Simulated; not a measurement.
One elementary step

Start structure (Si5NH15O, closed shell), relaxed at PBE0-D4/def2-TZVP:

Si1  (-0.002, -2.102, 2.862)
N2  (0.743, -2.189, 1.284)
H3  (-0.482, -1.421, 0.118)
O4  (-1.080, -0.887, -0.449)
Si5  (-0.446, 0.552, -0.945)
Si6  (1.317, 0.258, -2.472)
Si7  (-2.131, 1.823, -1.951)
Si8  (0.470, 1.790, 0.832)
H9  (-0.373, -0.687, 3.096)
H10  (-1.205, -2.968, 2.816)
H11  (0.878, -2.557, 3.974)
H12  (0.926, -3.119, 0.930)
H13  (1.577, -1.628, 1.158)
H14  (1.909, 1.575, -2.841)
H15  (0.878, -0.429, -3.717)
H16  (2.395, -0.569, -1.853)
H17  (-1.532, 3.108, -2.410)
H18  (-3.228, 2.128, -0.992)
H19  (-2.707, 1.123, -3.131)
H20  (1.573, 1.025, 1.488)
H21  (1.053, 3.061, 0.319)
H22  (-0.533, 2.115, 1.883)
(Å)

The step: Si₄H₁₀O ([OH][Si]([SiH3])([SiH3])[SiH3]) + SiNH₅ ([NH2][SiH3]) → Si₅H₁₂O ([SiH3][O][Si]([SiH3])([SiH3])[SiH3]) + NH₃; bonds formed: Si1–O4, N2–H3; bonds broken: Si1–N2, H3–O4. Computed with an electronic-structure code (basis: def2-TZVPP and def2-QZVPP); correlated methods freeze the cores. Extrapolation: Hartree–Fock as exp(−7.88 √X), correlation as X^−2.97. Energies below are by CCSD(T) at an estimated basis limit (MP2 extrapolated from triple and quadruple zeta, plus CCSD(T) − MP2 in triple zeta).

Task: What are the electronic barrier and the energy of the step, from the start structure to the end structure? (An estimate is asked for; the value comes from the calculation.)

Result: By the calculation: Barrier 21.26 kcal/mol; step energy -9.72 kcal/mol (downhill); reverse barrier, their difference, 30.99 kcal/mol. Barrier and step energy count from the start structure, the reverse barrier from the end structure.

The saddle point: One imaginary mode of 517i cm⁻¹.
| pair | start (Å) | saddle (Å) | end (Å) |
| --- | --- | --- | --- |
| Si1–O4 | 3.69 | 2.27 | 1.65 |
| N2–H3 | 1.86 | 1.15 | 1.01 |
| Si1–N2 | 1.75 | 1.85 | 2.79 |
| H3–O4 | 0.98 | 1.34 | 2.94 |

Zero-point energy (harmonic, PBE0-D4): ZPE is 89.24 kcal/mol at the start and 87.81 kcal/mol at the saddle, so the barrier goes from 21.26 to 19.84 kcal/mol.

No T1 diagnostic of these runs exceeds 0.014.

The step is the kind of ligand exchange by which a precursor binds to a hydroxyl group, or is hydrolysed, in atomic layer deposition of oxides. Here a small cluster stands in for the surface site.

Labels in which every atom is bracketed show which atoms are joined, not bond orders.

For scale, one of the runs: CCSD(T)/def2-TZVPP, 482 basis functions, launched by `dft run in.yaml --threads 4 --pin off --events-out ev --progress --plain --max-ram 66560MiB --backend cuda --devices 0, --max-vram 37GiB`. The run took 27 s on 4 CPU threads of an AMD EPYC 7R13 and a share of one NVIDIA H100 (shared host), with 1.3 GiB of host memory at its peak.
